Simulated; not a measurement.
Q: Isoelectronic series with 32 electrons, all held in the configuration [Ar] 3d10 4s2 4p2, which need not be the ground one along the series. Method: scalar-relativistic Kohn-Sham, r2SCAN, spin-polarised, spherical densities, finite nucleus; open shells are filled with parallel spins first (spin-orbit coupling, left out, can overturn this in heavy ions); meta-GGA in the generalised Kohn-Sham scheme; Fermi nuclear charge, rms radius of each element as measured or else 0.836 A^(1/3) + 0.57 fm; computed with a radial shooting solver on a logarithmic mesh with Libxc functionals. Total energies (hartree) and orbital eigenvalues (hartree) (* marks an orbital that is empty in some or all of the ions):

ion,E (hartree),4d down*,4d up*,4p down*,4p up,4s down,4s up,3d down
Pb50+,-19029.8363,-93.91928,-94.53054,-103.2751,-103.9444,-112.3235,-113.0010,-185.7822
Bi51+,-19577.0000,-97.46331,-98.08577,-107.1105,-107.7920,-116.5825,-117.2718,-192.3968
Po52+,-20133.8292,-101.0731,-101.7069,-111.0195,-111.7133,-120.9349,-121.6358,-199.1274
At53+,-20700.6413,-104.7488,-105.3941,-115.0025,-115.7088,-125.3830,-126.0955,-205.9741
Fr55+,-21863.8717,-112.2984,-112.9669,-123.1922,-123.9236,-134.5668,-135.3026,-220.0170
Ra56+,-22460.9431,-116.1724,-116.8528,-127.3996,-128.1437,-139.3075,-140.0548,-227.2132
Ac57+,-23068.7029,-120.1127,-120.8051,-131.6824,-132.4394,-144.1503,-144.9093,-234.5262

Estimate the row of Rn54+.

A: E (hartree) -21277.0208; 4d down* -108.4906; 4d up* -109.1474; 4p down* -119.0600; 4p up -119.7788; 4s down -129.9251; 4s up -130.6493; 3d down -212.9374.

Run times: 8 timed runs behind this took 0.14 s of wall time each, on one thread (processor not recorded).
